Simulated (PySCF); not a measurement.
**BAt⁺: from constants to spectrum**

UHF-CCSD(T) constants of BAt⁺, ²Σ⁺ (doublet), unpaired electrons σ ↑ (basis B cc-pVDZ, At cc-pVDZ-PP with ECP60; scalar-relativistic core potentials; PySCF 2.14; masses 11.0093 and 209.9871 u):

- ωe: 710.0 cm⁻¹
- ωexe: 4.91 cm⁻¹
- Be: 0.37246 cm⁻¹
- αe: 0.00282 cm⁻¹

(1) What force constant and bond length do these constants imply?

(2) Estimate the centrifugal constant D from the Kratzer relation and find the Dunham coefficient a1.

Correlated steps freeze 5 core orbitals. Spin–orbit coupling is left out, which matters for elements this heavy, above all for dissociation energies. The state is the lowest determinant that a PBE0 search found; another state may lie lower at other levels.

## Answers

(1) Reduced mass μred = 10.461 u; k = 5.8918×10⁻⁷·μred·ωe² (u, cm⁻¹, mdyn/Å) = 3.11 mdyn/Å; Re = √(16.8576/(μred·Be)) (u, cm⁻¹, Å) = 2.080 Å.

(2) D = 4Be³/ωe² = 4.1e-07 cm⁻¹; a1 = −1 − αeωe/(6Be²) = -3.41.
